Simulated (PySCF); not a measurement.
Cartesian coordinates in Å; atom numbers follow the order of the lines, from 1:
```xyz
14

B     1.6796   -0.4028   -0.4180
C     0.3377   -0.8058    0.1991
C     0.4085    0.7240    0.6898
Si   -1.4010    0.8294    0.1202
C    -0.9822   -0.8562   -0.6093
H     2.6959   -0.4927    0.2319
H     1.7163    0.0319   -1.5494
H     0.3571   -1.4676    1.0727
H     1.0683    1.3619    0.0532
H     0.7029    0.8750    1.7349
H    -2.3398    0.7797    1.2821
H    -1.7808    1.9721   -0.7677
H    -0.8161   -0.8730   -1.6966
H    -1.6458   -1.6911   -0.3458
```

Geometry: PBE0-D3(BJ)/def2-SVP; GIAO shifts from PySCF 2.14, gas phase, non-relativistic, averaged over equivalent atoms.

At PBE0/pcSseg-1 (137 basis functions, 11 s wall time on 1 thread of an Arm Neoverse V2, shared host):
```csv
atoms,δ (ppm)
B1,16.0
C2,34.4
C3/C5,-4.9
Si4,-35.3
H11,5.21
H12,4.93
H6/H7,3.76
H8,3.26
H9/H13,0.85
H10/H14,0.34
```

Chemical shifts δ = σref − σ; BF3·OEt2 for 11B (100.73 ppm); 13C (184.41 ppm), 29Si (351.99 ppm), 1H (31.27 ppm) vs TMS, all at this level.

Q: What do these become at mPW1PW91/pcSseg-2?

A: 
| atoms | δ at mPW1PW91/pcSseg-2 | change |
| --- | --- | --- |
| B1 | 16.5 | +0.5 |
| C2 | 35.7 | +1.3 |
| C3/C5 | -4.2 | +0.7 |
| Si4 | -37.2 | -1.9 |
| H11 | 5.28 | +0.07 |
| H12 | 5.05 | +0.12 |
| H6/H7 | 3.64 | -0.12 |
| H8 | 3.26 | +0.00 |
| H9/H13 | 0.92 | +0.07 |
| H10/H14 | 0.38 | +0.04 |

Chemical shifts δ = σref − σ; BF3·OEt2 for 11B (99.12 ppm); 13C (183.53 ppm), 29Si (340.01 ppm), 1H (31.29 ppm) against TMS, all at this level.

The largest change is at Si4 (silicon bonded to 2 C, 2 H, in a 4-membered ring). Cost: 313 basis functions, 36 s wall time on 1 thread of an Arm Neoverse V2, shared host.

A carbon bonded to boron is broadened by the quadrupolar boron nucleus and is often missing from a measured spectrum. The carbons averaged at δ -4.9 differ by 28 ppm in this conformer.
